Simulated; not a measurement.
Results of a calculation; reference values are marked as such.
In, 49 electrons, occupied as [Kr] 4d10 5s2 5p1 (the NIST ground configuration).

Level of theory: scalar-relativistic Kohn-Sham, exchange-only r2SCAN, spin-unpolarised, spherical densities, finite nucleus; meta-GGA in the generalised Kohn-Sham scheme; Fermi nuclear charge, rms radius 4.6156 fm (a radial shooting solver on a logarithmic mesh with Libxc functionals).

Energy parts (eV):
part                   energy
total             -159994.734
kinetic            166828.951
electron-nucleus  -386966.919
Hartree             64426.596
exchange            -4283.362

Orbitals (lengths in bohr, moments of r in powers of bohr; <r^-3> diverges for s and p1/2):
orbital  occ.  eigenvalue (eV)      <r>  <r^-3>     <r^2>
1s          2        -27806.56  0.02972       -  0.001195
2s          2        -4178.495   0.1285       -   0.01946
2p          6        -3747.222   0.1122    4375   0.01537
3s          2        -798.8480   0.3477       -    0.1383
3p          6        -656.3693   0.3466   804.2    0.1394
3d         10        -435.6281   0.3243   109.8    0.1250
4s          2        -122.6956   0.8514       -    0.8200
4p          6         -80.0069   0.9241   137.4    0.9762
4d         10         -18.3721    1.180   12.30     1.676
5s          2          -7.6146    2.684       -     8.309
5p          1          -1.8049    3.826   5.879     17.59

The highest occupied level is 5p at -1.805 eV. The electron density at the nucleus is 1.794e+05 e/bohr^3 (large components only). Summed over all electrons, <r^2> = 60.96 bohr^2, which gives a Langevin (diamagnetic) susceptibility term of -48.3 x 10^-6 cm^3/mol. The density falls to 0.001 e/bohr^3 at r = 4.68 bohr. For comparison, the ionisation energy in NIST's Atomic Spectra Database is 5.786 eV (measured). In exact Kohn-Sham theory the highest level is minus the ionisation energy, but local and semilocal functionals leave it too shallow, through self-interaction and a potential that decays too fast; potentials with the right tail come closer.

Beside tabulated values, note that spin-unpolarised runs miss the spin-polarisation part of the exchange energy of open shells.

The run behind this needed 0.11 s (wall time) on one thread (processor not recorded).
